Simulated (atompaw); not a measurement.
**Scattering properties, PAW (atompaw) potential for tin (Sn)**

```json
{"Element": "Sn (Z = 50)", "Generator": "atompaw 4.2.0.5", "Type": "PAW", "Functional": "PBE", "Relativity": "scalar-relativistic", "Frozen core": "[Kr]", "Valence charge": "14", "Reference configuration": "4d10 5s2 5p2", "Partial waves": "5s (bound): rc 2.10 bohr; 5s channel at 2.7 Ry: rc 2.10 bohr; 5p (bound): rc 2.10 bohr; 5p channel at 1.15 Ry: rc 2.10 bohr; 4d (bound): rc 2.10 bohr; 4d channel at -1.55 Ry: rc 2.10 bohr", "Local potential": "bessel scheme, radius 1.65 bohr", "Core correction": "smooth core density matched at 1.95 bohr", "Augmentation charge": "besselshape compensation charge, radius 2.05 bohr; PAW radius 2.10 bohr; waves and projectors: custom rrkj gramschmidtortho"}
```

The phase is arctan(r·u′/u) with u = r·R(r), unwrapped; energies in Ry, scanned from -4 to 5 Ry. A pole is an energy at which the radial function vanishes at the test radius. The pseudo phase is shifted by a multiple of π to meet the all-electron one at the reference energy, and phase errors are pseudo minus all-electron; the curves can meet again beyond the range given. Levels narrower than the energy grid can be missing from the lists of poles.

| channel | radius (bohr) | reference energy (Ry) | poles, all-electron | poles, pseudo | unbroken range about the reference energy with phases within 0.05 rad | phase error 1 Ry above the reference energy (rad) |
| --- | --- | --- | --- | --- | --- | --- |
| s | 2.11 | -0.78 | 2.78 | 2.78 | the whole range | -0.000 |
| p | 2.11 | -0.27 | 4.54 | 4.10 | below 4.4 | -0.000 |
| d | 2.11 | -1.90 | -1.61 | -1.61 | below 2.5 | +0.000 |

Phases in the d channel:

```csv
E (Ry),all-electron,pseudo
-4.00,1.306,1.306
-3.76,1.292,1.292
-3.52,1.274,1.274
-3.28,1.251,1.251
-3.04,1.219,1.219
-2.80,1.169,1.169
-2.56,1.076,1.076
-2.32,0.833,0.833
-2.08,-0.290,-0.290
-1.84,-1.345,-1.345
-1.60,-1.577,-1.577
-1.36,-1.670,-1.670
-1.12,-1.724,-1.724
-0.88,-1.763,-1.763
-0.64,-1.795,-1.795
-0.40,-1.824,-1.824
-0.16,-1.852,-1.852
0.08,-1.882,-1.881
0.32,-1.913,-1.913
0.56,-1.949,-1.949
0.80,-1.991,-1.990
1.04,-2.042,-2.039
1.28,-2.104,-2.100
1.52,-2.184,-2.178
1.76,-2.289,-2.279
2.00,-2.434,-2.416
2.24,-2.633,-2.604
2.48,-2.901,-2.855
2.72,-3.225,-3.164
2.96,-3.551,-3.484
3.20,-3.821,-3.759
3.44,-4.023,-3.969
3.68,-4.168,-4.123
3.92,-4.274,-4.235
4.16,-4.354,-4.319
4.40,-4.415,-4.384
4.64,-4.464,-4.436
4.88,-4.503,-4.477
```

The atompaw run behind this took 3.9 s of wall time on one thread (processor not recorded).
